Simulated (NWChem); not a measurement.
```tsv
	SMILES	formula	geometry optimised at
A	COC(F)(F)F	C2H3F3O	PBE-D3(BJ)/def2-SVP
B	FB1COC=N1	C2H3BFNO	PBE0/def2-SVP
C	C([SiH3])[SiH](F)F	CH6F2Si2	PBE-D3(BJ)/def2-SVP
D	C[CH](C)[MgH]	C3H8Mg	B3LYP/6-31G* (spherical d)
```

Problem. Rank by vertical ionisation energy (ΔSCF), lowest first, as NWChem gives it at BHandHLYP/6-31G*. Flexible species stand in one conformer each, which need not be the lowest.

Solution. D (7.97 eV), B (10.24 eV), C (11.26 eV), A (12.01 eV)
